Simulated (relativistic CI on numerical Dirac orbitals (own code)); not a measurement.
**Level scheme of Es VI**

These numbers are calculated, not measured: Dirac-Coulomb-Breit CI, orbitals from a KLI potential per configuration, QED by a radiative potential, valence Slater integrals scaled by 0.8 (own radial code, finite nucleus).

Configuration list (outside the closed core [Rn]): 5f⁸.

The lowest level is 5f⁸ ⁷F6, with 64 % of that term; Hund's rules for 5f⁸ give ⁷F with J = 6, in agreement.

```
No.  Configuration  Term   J  E (cm⁻¹)   %  Lifetime (s)
  1            5f⁸    ⁷F   6       0.0  64              
  2            5f⁸    ⁷F   4    4776.8  35      6.61e+04
  3            5f⁸    ⁷F   5    7285.5  76      6.20e-02
  4            5f⁸    ⁷F   2   10167.6  47              
  5            5f⁸    ⁷F   3   10407.9  62      8.05e-02
  6            5f⁸    ⁷F   1   13231.3  64      2.74e-01
  7            5f⁸    ⁷F   0   13277.6  60              
  8            5f⁸    ³H   6   16945.4  18      1.39e-02
  9            5f⁸    ⁷F   4   19791.4  50      1.09e-02
 10            5f⁸    ⁵L  10   22793.1  58              
 11            5f⁸    ⁵D   4   22941.7  38      1.11e-02
 12            5f⁸    ⁵H   7   23753.4  23      5.84e-02
 13            5f⁸    ⁵H   5   25048.0  30      1.42e-02
 14            5f⁸    ⁷F   2   25807.4  37      7.06e-03
 15            5f⁸    ⁵L   8   26289.1  33      2.74e+00
 16            5f⁸    ⁵G   3   26597.9  37      1.86e-02
 17            5f⁸    ⁵L   9   27037.8  55      5.20e-01
 18            5f⁸    ⁵L   6   27921.7  28      1.53e-02
 19            5f⁸    ⁵G   2   28973.1  61      2.84e-02
 20            5f⁸    ⁵G   5   29989.5  25      1.03e-02
 21            5f⁸    ³H   6   30919.5  27      1.52e-02
 22            5f⁸    ³P   0   31723.8  37      6.08e-03
 23            5f⁸    ⁵L   7   31788.0  24      6.92e-02
 24            5f⁸    ⁵F   4   32864.1  34      4.18e-02
 25            5f⁸    ³H   5   32900.0  24      1.12e-02
 26            5f⁸    ⁵D   3   33090.6  34      1.38e-02
 27            5f⁸    ⁵H   7   33960.5  30      3.70e-02
 28            5f⁸    ⁵P   2   35389.7  29      3.65e-02
 29            5f⁸    ⁵L   8   35522.2  41      4.60e-02
 30            5f⁸    ³H   4   35832.5  30      2.49e-02
```

Energies count from the lowest computed level; lifetimes are radiative, by E1, M1, E2, M2 decay to levels of this space only; some are left blank where a channel outside the calculation adds to the decay or the decay crosses a small, uncertain gap.

The mean weight of the leading LS term, summed over parents, in these 30 levels is 40 %, and that of the leading jj configuration (from the same eigenvectors) 56 %, so jj coupling describes them better and the LS labels are nominal.

One configuration and one scale for all Slater integrals: terms of lower spin can come out thousands of cm⁻¹ low, and their order can be wrong.

LS names give the leading component of a level, which can be under half, so a name can repeat, a term be missing and a line seem to break the LS rules.

The calculation behind this took 0.61 s on one thread (processor not recorded).
